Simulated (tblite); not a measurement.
A tight-binding relaxation on `C1(CC1)[SiH2]P[SiH2]SC`.

Computed with GFN2-xTB geometry optimisation, gas phase (tblite 0.8.0). Start geometry: from a force field or distance geometry. The input is one job of a driver script: a line of settings, then coordinates in Å.

Command:
```bash
OMP_NUM_THREADS=1 python probes_run.py task.json out
```

Input:
```
{"job": {"kind": "relax", "xc": "GFN2-xTB", "basis": "xTB"}, "charge": 0, "multiplicity": 1}
C      4.608100    -1.049000    -0.255600
S      2.901300    -0.642700    -0.787900
Si     2.350200     1.287200    -0.013900
P      0.263900     1.702600    -0.665500
Si    -0.909100    -0.112000    -0.119100
C     -2.678800     0.344600     0.194400
C     -3.464000    -0.758800     0.880000
C     -3.784900    -0.328000    -0.536600
H      5.294600    -0.544300    -0.945900
H      4.707900    -2.147000    -0.402700
H      4.701500    -0.744700     0.796200
H      2.427700     1.339000     1.452000
H      3.247500     2.318300    -0.550500
H     -0.272200     2.779600     0.150500
H     -0.313700    -0.645500     1.106800
H     -0.855500    -1.110400    -1.197900
H     -2.858900     1.362400     0.625700
H     -4.138500    -0.466100     1.705100
H     -2.932400    -1.727900     0.980300
H     -3.588100    -1.121300    -1.272600
H     -4.715600     0.281100    -0.679000
```

Output:
```
step      E/eV     max force
  0    -663.71969    1.412
  1    -663.87712    1.108
  2    -664.00906    0.805
  3    -664.05322    0.793
  4    -664.12964    0.602
  5    -664.15961    0.415
  6    -664.18112    0.341
  7    -664.19374    0.270
  8    -664.20697    0.298
  9    -664.21873    0.270
... (125 lines left out)
135    -664.31594    0.025
136    -664.31601    0.028
137    -664.31610    0.022
138    -664.31618    0.018
139    -664.31625    0.021
140    -664.31631    0.022
141    -664.31636    0.021
142    -664.31642    0.015
143    -664.31646    0.012
144    -664.31648    0.010
```

«max force» is the largest atomic force in eV/Å.

Q: From which step on does the largest force stay under 0.1 eV/Å, and how much energy is left to gain from there?

A: From step 28 (0.089 eV/Å), 25.4 meV above the end.

Summary of the converged run: energy lowered by 13.8 kcal/mol over 144 steps; largest atomic force 0.010 eV/Å at the end.

Q: Give the final coordinates.

A: 0.373 Å rms from the input after alignment:
```
atom  x, y, z in Å
C1     4.6583   -0.8027   -0.3786
S2     2.9669   -0.7383   -1.0465
Si3    2.2996    1.0488   -0.0844
P4     0.2449    1.4865   -0.7836
Si5   -0.8905   -0.2283    0.1150
C6    -2.6790    0.3362    0.2829
C7    -3.6881   -0.5959    0.8919
C8    -3.7524   -0.2899   -0.5645
H9     5.2057    0.0806   -0.6903
H10    5.1227   -1.6933   -0.7874
H11    4.6202   -0.8629    0.7038
H12    2.4532    0.8301    1.3593
H13    3.1902    2.1440   -0.4768
H14    0.0132    2.3769    0.2436
H15   -0.3793   -0.6267    1.4392
H16   -0.7528   -1.3569   -0.8082
H17   -2.8274    1.3881    0.5018
H18   -4.4438   -0.1810    1.5426
H19   -3.3534   -1.5778    1.1897
H20   -3.4668   -1.0631   -1.2611
H21   -4.5504    0.3426   -0.9247
```

Time: 2.8 s of wall time. Hardware: an Arm Neoverse N1 with one thread, shared host with 64 logical CPUs at a one-minute load of 52.
Labels such as C1 count atoms from 1, the log's own numbers from 0.
